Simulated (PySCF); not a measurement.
Nuclear repulsion and electron count by hand

System: C2Cl3 (SMILES Cl[C]=C(Cl)Cl), doublet, geometry from GFN2-xTB. Level: REVPBE/def2-SVPD (PySCF). Sums are taken with unrounded values, so a last digit can differ.

Coordinates (Å):

```
atom         x         y         z
----  --------  --------  --------
C1    -0.01280   0.20465   1.02474
C2     0.00169   0.32335  -0.26381
Cl3   -0.02140  -0.94010   2.18440
Cl4    0.02057  -1.07353  -1.37259
Cl5    0.00475   1.82728  -1.08037
```

Task: Work out the nuclear repulsion energy and the numbers of alpha and beta electrons.

Result: In atomic units each pair adds Z_i Z_j / r_ij, with r in bohr (1 bohr = 0.529177 Å).
| pair | r (Å) | r (bohr) | Z_i Z_j | term (Eh) |
|---|---|---|---|---|
| C1-C2 | 1.2941 | 2.4455 | 36 | 14.7211 |
| C1-Cl3 | 1.6295 | 3.0793 | 102 | 33.1239 |
| C1-Cl4 | 2.7170 | 5.1344 | 102 | 19.8662 |
| C1-Cl5 | 2.6580 | 5.0228 | 102 | 20.3073 |
| C2-Cl3 | 2.7551 | 5.2064 | 102 | 19.5913 |
| C2-Cl4 | 1.7835 | 3.3704 | 102 | 30.2634 |
| C2-Cl5 | 1.7113 | 3.2339 | 102 | 31.5408 |
| Cl3-Cl4 | 3.5597 | 6.7269 | 289 | 42.9617 |
| Cl3-Cl5 | 4.2799 | 8.0879 | 289 | 35.7324 |
| Cl4-Cl5 | 2.9155 | 5.5096 | 289 | 52.4542 |
The sum is 300.5623 Eh; PySCF gives 300.5623 Eh. The atomic numbers add up to 63, so at charge +0 there are 63 electrons; multiplicity 2 means 1 unpaired, so 32 alpha and 31 beta.
